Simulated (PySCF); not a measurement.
# Computed vibrations of [Y(NC)2]+

[Y(NC)2]+ (singlet). PySCF 2.14.0, RKS PBE0, Y def2-SVP with ECP28, N def2-SVP, C def2-SVP; non-relativistic Hamiltonian with scalar-relativistic core potentials where named; density fitting; no spin-orbit coupling. Central differences of gradients.

```xyz
5

Y     0.0000    0.0000   -0.5415
N     1.7346    0.0000    0.6064
C     2.7123    0.0000    1.2984
N    -1.7346    0.0000    0.6064
C    -2.7123    0.0000    1.2984
```

Run from Python with OMP_NUM_THREADS=2. Where DIIS fails, smearing, a level shift and second-order steps follow.
It took 20 s on 2 threads of Arm Neoverse V2, with other jobs on the host.

(1) What are the harmonic wavenumbers and infrared intensities?

(2) Is this a minimum?

## Answers

(1) Modes are labelled in C2v; negative numbers are unstable modes, those under 60 cm⁻¹ near the noise; a finer grid moves soft modes by up to 10 cm⁻¹.
```json
{"cm⁻¹": "62", "km/mol": "8.9", "symmetry": "a1"}
{"cm⁻¹": "139", "km/mol": "0.0", "symmetry": "a2"}
{"cm⁻¹": "140", "km/mol": "1.3", "symmetry": "b2"}
{"cm⁻¹": "144", "km/mol": "13.2", "symmetry": "b1"}
{"cm⁻¹": "196", "km/mol": "10.0", "symmetry": "a1"}
{"cm⁻¹": "508", "km/mol": "49.4", "symmetry": "a1"}
{"cm⁻¹": "519", "km/mol": "236.7", "symmetry": "b2"}
{"cm⁻¹": "2055", "km/mol": "1252.8", "symmetry": "b2"}
{"cm⁻¹": "2088", "km/mol": "326.3", "symmetry": "a1"}
```

(2) Yes. Ideal gas at 298.15 K and 1 bar: S = 346.5 J/(mol K), Cp = 83.5 J/(mol K), H − H(0 K) = 19.9 kJ/mol (rigid rotor, harmonic modes, spin degeneracy alone).
